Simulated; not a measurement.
Results of a calculation; reference values are marked as such.
The tin ion Sn3+, 47 electrons, occupied as [Kr] 4d10 5s1 (the NIST ground configuration). Code: a radial shooting solver on a logarithmic mesh with Libxc functionals. Model: Dirac Kohn-Sham, exchange-only PBE, spin-unpolarised, spherical densities, finite nucleus; Fermi nuclear charge, rms radius 4.6519 fm.

Unscreened Slater integrals over Kohn-Sham orbitals (cm^-1). Large and small components are both included.

F0(5s1/2,5s1/2): 92150
F0(5s1/2,4d5/2): 111720
G2(5s1/2,4d5/2): 16369
F0(5s1/2,4d3/2): 111930
G2(5s1/2,4d3/2): 15845
F0(5s1/2,4p3/2): 114730
G1(5s1/2,4p3/2): 8161.5
F0(4d5/2,4d5/2): 182330
F2(4d5/2,4d5/2): 91486
F4(4d5/2,4d5/2): 60205
F0(4d5/2,4d3/2): 183440
F2(4d5/2,4d3/2): 92032
G2(4d5/2,4d3/2): 91964
G4(4d5/2,4d3/2): 60532
F0(4d5/2,4p3/2): 198910
F2(4d5/2,4p3/2): 99829
G1(4d5/2,4p3/2): 126720
G3(4d5/2,4p3/2): 77948
F0(4d3/2,4d3/2): 184580
F2(4d3/2,4d3/2): 92610
F0(4d3/2,4p3/2): 200360
F2(4d3/2,4p3/2): 100820
G1(4d3/2,4p3/2): 128160
G3(4d3/2,4p3/2): 78887
F0(4p3/2,4p3/2): 220720
F2(4p3/2,4p3/2): 115680

Run time: the run behind this needed 0.14 s of wall time on one thread (processor not recorded).
